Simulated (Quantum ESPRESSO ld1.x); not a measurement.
Values are calculated unless marked as measured or tabulated.
Task: The mean radii <r> (bohr) of the occupied orbitals of an atom or ion are listed with their occupations. Code: ld1.x of Quantum ESPRESSO 7.5. Model: Dirac Kohn-Sham, PBE, spin-unpolarised, spherical densities, point nucleus.

orbital     occ.      <r>
1s1/2          2  0.01177
2s1/2          2  0.04853
2p1/2          2  0.03875
2p3/2          4  0.05031
3s1/2          2   0.1271
3p1/2          2   0.1188
3p3/2          4   0.1395
3d3/2          4   0.1196
3d5/2          6   0.1255
4s1/2          2   0.2741
4p1/2          2   0.2712
4p3/2          4   0.3103
4d3/2          4   0.3037
4d5/2          6   0.3148
4f5/2          6   0.2971
4f7/2          8   0.3024
5s1/2          2   0.5560
5p1/2          2   0.5725
5p3/2          4   0.6547
5d3/2          4   0.7143
5d5/2          6   0.7424
6s1/2          2    1.230
6p1/2          2    1.372
6p3/2          4    1.655
5f5/2    5.57143    1.060
5f7/2    7.42857    1.102

Name the element and its charge. Open shells, if any, are shared by 2j + 1.

Result: Z = 101, mendelevium, charge +2: Md2+ in [Rn] 5f13. The 1s radius gives Z: for a bare nucleus <r> = (2 gamma + 1)/(2Z) with gamma = sqrt(1 - (Z/c)^2), 0.01164 bohr for Z = 101, and screening makes it slightly larger (0.01177 here). The occupations add up to 99, and the charge is Z minus that.

Timing: the calculation behind this took 1.3 s on one thread (processor not recorded).
